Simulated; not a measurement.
Reactions of `O[SiH2][SiH]([SiH3])S`.

Computed with an electronic-structure code on PBE0-D4/def2-TZVP structures; ΔE is electronic, products minus reactants. CCSD(T)/CBS adds triple-zeta CCSD(T) − MP2 to the extrapolated MP2 energy (def2 sets, frozen cores). This one scheme is used for every species, atoms too. DFT in def2-TZVPP. B3LYP here is the variant with VWN-RPA as its local correlation; programs differ in this. No spin–orbit coupling; open shells (•) take unrestricted orbitals. Spin–orbit coupling would lower the free atoms: a little for O, S, Si. Elements past krypton have def2 core potentials. Bonds to Ge, Hf are less sure, by a few kJ/mol each and by 10 to 20 or more in all where they break to atoms, as the def2 sets lack core-valence functions. Scalar relativity is left out up to krypton. Each species was taken in one conformer, which may not be the lowest.

| reaction | B3LYP-D4 (kcal/mol) | CCSD(T)/CBS(def2) (kcal/mol) |
| --- | --- | --- |
| `O[SiH2][SiH]([SiH3])S` + NH₃ → `N[SiH]([SiH3])S` + `O[SiH3]` | -10.8 | -10.9 |
| `O[SiH2][SiH]([SiH3])S` + `[OH][Hf]([Cl])([Cl])[Cl]` → `[SiH3][O][Hf]([Cl])([Cl])[Cl]` + `O[SiH2][SiH2]S` | -24.6 | -24.8 |
| `O[SiH2][SiH]([SiH3])S` + `C#CS` → `C#CS[SiH3]` + `O[SiH2][SiH2]S` | -11.9 | -12.4 |
| `O[SiH2][SiH]([SiH3])S` + `NC[SiH2]S` → `NC[SiH2]S[SiH3]` + `O[SiH2][SiH2]S` | -12.9 | -13.2 |
| `O[SiH2][SiH]([SiH3])S` → 8 H• + O• + S• + 3 Si• | 963.0 | 969.8 |
| `O[SiH2][SiH]([SiH3])S` + H–F → `F[SiH]([SiH3])S` + `O[SiH3]` | -31.5 | -30.7 |
| `O[SiH2][SiH]([SiH3])S` + HCl → `O[SiH2][SiH](S)Cl` + SiH₄ | -22.8 | -22.3 |
| `O[SiH2][SiH]([SiH3])S` + H₂S → `O[SiH2]S` + `[SiH3][SiH2]S` | -15.0 | -16.0 |
| `O[SiH2][SiH]([SiH3])S` → `O[SiH](S)[SiH2][SiH3]` | -3.0 | -3.2 |
| `O[SiH2][SiH]([SiH3])S` + `[F][GeH2][F]` → `O[SiH2][GeH2][F]` + `F[SiH]([SiH3])S` | -17.2 | -17.2 |

Largest T1 diagnostic: 0.014, for `[OH][Hf]([Cl])([Cl])[Cl]`.

Wall times of runs on species here (2 to 14 atoms): PBE0-D4/def2-TZVPP single point (22 runs), 0.15 to 6 s each on 2 to 4 threads, plus one NVIDIA H100 GPU for 2 of the runs; PBE0-D4/def2-TZVP vibrational analysis (17 runs), 1.2 s to 2.7 min each on 2 to 4 threads, plus one NVIDIA H100 GPU for one of the runs. They ran on various AMD EPYC, Arm Neoverse and Intel Xeon processors (where recorded). Some hosts and some GPUs were shared with other jobs. The program was a development build.
